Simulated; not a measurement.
Minus the highest occupied eigenvalue as an estimate of the ionisation energy, Po60+ to Po79+. The LB94 potential has the -1/r tail that LDA and GGA lack but no energy functional. Calculated with a radial shooting solver on a logarithmic mesh with Libxc functionals: Dirac Kohn-Sham, LB94 model potential, spin-unpolarised, spherical densities, finite nucleus; open shells fill j = l - 1/2 first; Fermi nuclear charge, rms radius 5.5628 fm.

species  configuration   HOMO  -e(HOMO) (eV)  <r> (bohr)  IE, NIST (eV)    kind
Po60+         [Ar] 3d6  3d5/2         6378.9       0.148           6405  theory
Po61+         [Ar] 3d5  3d5/2         6536.8       0.147           6557  theory
Po62+         [Ar] 3d4  3d3/2         6835.2       0.142           6856  theory
Po63+         [Ar] 3d3  3d3/2         7000.5       0.141           7015  theory
Po64+         [Ar] 3d2  3d3/2         7167.3       0.140           7191  theory
Po65+         [Ar] 3d1  3d3/2         7335.5       0.139           7350  theory
Po66+             [Ar]  3p3/2         7804.6       0.162           7810  theory
Po67+     [Ne] 3s2 3p5  3p3/2         7950.8       0.161           7950  theory
Po68+     [Ne] 3s2 3p4  3p3/2         8097.8       0.160           8100  theory
Po69+     [Ne] 3s2 3p3  3p3/2         8245.7       0.159           8240  theory
Po70+     [Ne] 3s2 3p2  3p1/2         9079.0       0.145           9050  theory
Po71+     [Ne] 3s2 3p1  3p1/2         9241.7       0.145           9220  theory
Po72+         [Ne] 3s2  3s1/2         9590.5       0.154           9550  theory
Po73+         [Ne] 3s1  3s1/2         9743.6       0.154           9710  theory
Po74+             [Ne]  2p3/2          20645      0.0608          20670  theory
Po75+     [He] 2s2 2p5  2p3/2          21034      0.0605          21050  theory
Po76+     [He] 2s2 2p4  2p3/2          21427      0.0602          21470  theory
Po77+     [He] 2s2 2p3  2p3/2          21821      0.0598          21860  theory
Po78+     [He] 2s2 2p2  2p1/2          24893      0.0509          24860  theory
Po79+     [He] 2s2 2p1  2p1/2          25356      0.0506          25360  theory

Reference values: NIST Atomic Spectra Database (exp. = measured, semi-emp. = semi-empirical, theory = theoretical value adopted there). Spin polarisation and multiplet splitting are left out.

Beside tabulated values, note that spin-unpolarised runs miss the spin-polarisation part of the exchange energy of open shells.

Cost: 20 timed runs behind this took 0.02 to 0.06 s of wall time each (median 0.04 s), on one thread (processor not recorded).
